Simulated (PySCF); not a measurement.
C₂H₈N (SMILES C[NH2+]C), charge +1, singlet, geometry from GFN2-xTB.

PySCF was given this input:
```python
from pyscf import gto, scf, dft

mol = gto.Mole()
mol.atom = '''
    C     1.136261    0.518009   -0.171366
    N     0.112235   -0.534758   -0.008391
    C    -1.247539    0.012189    0.179685
    H     2.120799    0.075126   -0.306859
    H     0.903421    1.130360   -1.040487
    H     1.155837    1.155866    0.710290
    H     0.355479   -1.118517    0.802229
    H     0.119043   -1.142407   -0.837706
    H    -1.970146   -0.792934    0.295595
    H    -1.274998    0.640065    1.068267
    H    -1.527414    0.614560   -0.682510
'''
mol.basis = 'sto-3g'
mol.charge = 1
mol.spin = 0
mol.verbose = 4
mol.build()

mf = dft.RKS(mol)
mf.xc = 'camb3lyp'
mf.kernel()
```

Task: Give the Mulliken (on the basis functions themselves) charges in atom order at the level CAMB3LYP/STO-3G run with PySCF.

Result: C1 -0.15, N2 -0.28, C3 -0.15, H4 0.15, H5 0.15, H6 0.15, H7 0.33, H8 0.33, H9 0.15, H10 0.15, H11 0.15

Task: Estimate the HOMO energy that CAMB3LYP/STO-3G returns for this input.

Result: -17.87 eV

Task: Give the total energy at the level CAMB3LYP/STO-3G.

Result: -133.826931 Ha

Task: What number of basis functions does CAMB3LYP/STO-3G give?

Result: 23

Task: Predict the HOMO-LUMO gap from CAMB3LYP/STO-3G.

Result: 20.42 eV
